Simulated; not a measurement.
A set of 12 reactions (ligand exchange), with CCSD(T)/CBS values in kJ/mol:

| reaction | ΔE |
| --- | --- |
| `[CH3][SnH]([Cl])[O][SiH3]` + `N=C=O` → `O=C=N[SiH3]` + `[CH3][SnH]([OH])[Cl]` | 19.1 |
| `C[CH](C)[Sn][NH2]` + HCl → `C[CH](C)[Sn][Cl]` + NH₃ | -96.7 |
| `C[O][Ti]1234([F])([N](C)C)[C@H]5[C@@H]1[C@@H]2[C@@H]3[C@H]54` + NH₃ → `C[O][Ti]1234([NH2])([N](C)C)[C@H]5[C@@H]1[C@@H]2[C@@H]3[C@H]54` + H–F | 96.4 |
| `CO[SiH](F)[GeH3]` + `BO` → `B[O][GeH3]` + `CO[SiH2]F` | -14.4 |
| `CO[SiH](F)[GeH3]` + `N=C=O` → `CO[SiH](F)N=C=O` + GeH₄ | -105.7 |
| `[CH3][In]([Cl])[N]=C=O` + H₂S → `[CH3][In]([SH])[Cl]` + `N=C=O` | -23.1 |
| `CO[SiH](F)[GeH3]` + `CC(=O)O` → `CC(=O)[O][GeH3]` + `CO[SiH2]F` | -26.0 |
| `C[CH](C)[Sn][NH2]` + H–F → `C[CH](C)[Sn][F]` + NH₃ | -57.4 |
| `[SiH3][GeH]1[CH2][SiH2]1` + `[OH][Al]([OH])[F]` → `[OH][Al]([F])[O][SiH3]` + `[CH2]1[SiH2][GeH2]1` | -74.3 |
| `[CH3][In]([Cl])[N]=C=O` + CH₃OH → `C[O][In]([CH3])[Cl]` + `N=C=O` | 37.9 |
| `CO[SiH](F)[GeH3]` + HCl → `F[SiH](Cl)[GeH3]` + CH₃OH | 8.1 |
| `[SiH3][GeH]1[CH2][SiH2]1` + `CCB(O)O` → `CCB(O)O[SiH3]` + `[CH2]1[SiH2][GeH2]1` | -54.6 |

Computed with an electronic-structure code on PBE0-D4/def2-TZVP structures; ΔE is electronic, products minus reactants. CBS: MP2 limit from def2 TZ/QZ plus the TZ coupled-cluster correction, frozen cores. This one scheme is used for every species. Functionals use def2-TZVPP. B3LYP here is the variant with VWN-RPA as its local correlation; programs differ in this. Elements past krypton have def2 core potentials. For Ge, In, Sn, Ti outer-core shells are correlated without core-valence functions, which leaves a few kJ/mol of doubt a bond. Scalar relativity is left out up to krypton. Each species was taken in one conformer, which may not be the lowest.

Task: Give the mean, mean absolute and largest difference (level minus CCSD(T)/CBS, kJ/mol) for: PBE-D4, r2SCAN-D4, ωB97M-V, PBE, r2SCAN, PBE0, B3LYP, HF/def2-TZVPP, MP2/def2-TZVPP, CCSD/def2-TZVPP, HF/def2-QZVPP, HF/CBS(def2), MP2/CBS(def2), CCSD/CBS(def2). (Estimate.)

Result: the program gave:
```json
{"level": "PBE-D4", "mean": "5.5", "mean absolute": "13.0", "largest": "22.0"}
{"level": "r2SCAN-D4", "mean": "0.7", "mean absolute": "6.2", "largest": "21.4"}
{"level": "ωB97M-V", "mean": "-1.0", "mean absolute": "3.6", "largest": "15.5"}
{"level": "PBE", "mean": "4.9", "mean absolute": "14.1", "largest": "20.3"}
{"level": "r2SCAN", "mean": "0.5", "mean absolute": "6.7", "largest": "23.8"}
{"level": "PBE0", "mean": "2.9", "mean absolute": "9.8", "largest": "17.6"}
{"level": "B3LYP", "mean": "-1.7", "mean absolute": "6.5", "largest": "25.4"}
{"level": "HF/def2-TZVPP", "mean": "-9.1", "mean absolute": "20.1", "largest": "-35.4"}
{"level": "MP2/def2-TZVPP", "mean": "-1.4", "mean absolute": "4.6", "largest": "-9.7"}
{"level": "CCSD/def2-TZVPP", "mean": "0.0", "mean absolute": "4.9", "largest": "9.4"}
{"level": "HF/def2-QZVPP", "mean": "-10.1", "mean absolute": "21.3", "largest": "-38.6"}
{"level": "HF/CBS(def2)", "mean": "-10.2", "mean absolute": "21.4", "largest": "-39.1"}
{"level": "MP2/CBS(def2)", "mean": "-2.3", "mean absolute": "3.3", "largest": "-6.5"}
{"level": "CCSD/CBS(def2)", "mean": "-0.9", "mean absolute": "2.7", "largest": "5.1"}
```

The largest T1 diagnostic in the set is 0.022, for `C[O][Ti]1234([NH2])([N](C)C)[C@H]5[C@@H]1[C@@H]2[C@@H]3[C@H]54` (customary mark 0.02).

CCSD(T)/CBS is a level of theory with its own doubt, and the functionals carry their triple-zeta basis error, so these figures describe this set and don't rank the functionals.

Wall-clock times of runs on species here (2 to 28 atoms): PBE-D4/def2-TZVPP single point (32 runs), 0.2 to 23 s each on 2 to 11 threads, plus one NVIDIA H100 GPU for 5 of the runs; r2SCAN-D4/def2-TZVPP single point (32 runs), 0.45 to 30 s each on 2 to 11 threads, plus one NVIDIA H100 GPU for 5 of the runs; wB97M-V/def2-TZVPP single point (32 runs), 0.55 to 44 s each on 2 to 11 threads, plus one NVIDIA H100 GPU for 5 of the runs; CCSD(T)/def2-QZVPP single point (8 runs), 0.75 to 87 s each on 2 threads; PBE0-D4/def2-TZVP relaxation (32 runs), 0.6 s to 2.4 min each on 2 to 11 threads, plus one NVIDIA H100 GPU for 5 of the runs; PBE0-D4/def2-TZVP vibrational analysis (28 runs), 1.2 s to 5.3 min each on 2 to 8 threads, plus one NVIDIA H100 GPU for 2 of the runs. They ran on various AMD EPYC, Arm Neoverse and Intel Xeon processors (where recorded). Some hosts and some GPUs were shared, and the program was a development build.
